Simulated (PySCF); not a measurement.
Geometry (Å), atoms numbered from 1 in this order:
```xyz
26

Zn   -1.3581   -0.2672    0.6823
C    -3.1965   -0.8155    1.0994
C    -4.0604   -1.1379   -0.1183
O     0.4752   -0.8658    0.9644
C     0.9615   -1.9312    1.7169
Zn    1.4250    0.5573    0.0288
C     3.2618    1.1023   -0.4016
C     3.8778    0.4064   -1.6138
O    -0.4096    1.1330   -0.2888
C    -0.8968    2.2881   -0.8944
H    -3.1516   -1.6877    1.7747
H    -3.6683   -0.0112    1.6913
H    -4.1658   -0.2713   -0.7920
H    -3.6384   -1.9571   -0.7237
H    -5.0834   -1.4477    0.1616
H     1.9480   -2.2686    1.3488
H     0.2829   -2.8032    1.6705
H     1.0840   -1.6690    2.7861
H     3.2666    2.1961   -0.5527
H     3.8888    0.9275    0.4906
H     3.3009    0.5893   -2.5354
H     4.9093    0.7477   -1.8139
H     3.9265   -0.6873   -1.4838
H    -1.8950    2.1211   -1.3396
H    -0.9950    3.1285   -0.1792
H    -0.2308    2.6292   -1.7083
```

Method: B3LYP/pcSseg-1 (pcSseg-2 on Zn) with gauge-including orbitals, PBE0-D3(BJ)/def2-SVP geometry, in PySCF (averaged over atoms made equivalent by symmetry, fast rotation or ring inversion, a single conformation, non-relativistic, isolated molecule).

Referencing at the same level of theory: 13C (σref 179.24), 1H (σref 31.38) vs TMS; H2O for 17O (σref 334.04).

```json
{"atoms": "C2/C7", "nucleus": "13C", "count": "2", "δ (ppm)": "-0.6"}
{"atoms": "H11/H12/H19/H20", "nucleus": "1H", "count": "4", "δ (ppm)": "?"}
{"atoms": "H16/H17/H18/H24/H25/H26", "nucleus": "1H", "count": "6", "δ (ppm)": "3.83"}
{"atoms": "C5/C10", "nucleus": "13C", "count": "2", "δ (ppm)": "?"}
{"atoms": "C3/C8", "nucleus": "13C", "count": "2", "δ (ppm)": "15.2"}
{"atoms": "H13/H14/H15/H21/H22/H23", "nucleus": "1H", "count": "6", "δ (ppm)": "1.34"}
{"atoms": "O4/O9", "nucleus": "17O", "count": "2", "δ (ppm)": "19.6"}
```

Fill in the missing shifts.

## Answers


- C5/C10: 57.8 ppm, carbon bonded to O, 3 H
- H11/H12/H19/H20: 0.57 ppm, hydrogen on a carbon bonded to C, Zn

Shifts are as computed, not scaled to solution data. Of 1313 compounds with measured shifts, 239 miss one by over three times the rms of a fit or turn the order of signals round; such compounds aren't used in these exercises. Experimental scales use liquid or dissolved standards, which lie at an offset from isolated H2O (liquid H2O: subtract about 36 ppm).

The B3LYP/pcSseg-1 Zn:pcSseg-2 NMR shielding run behind this (26 atoms in its input) took 63 s of wall time on 2 threads of AMD EPYC 9R45, with a peak memory of 3.5 GiB. The host was shared with other jobs.
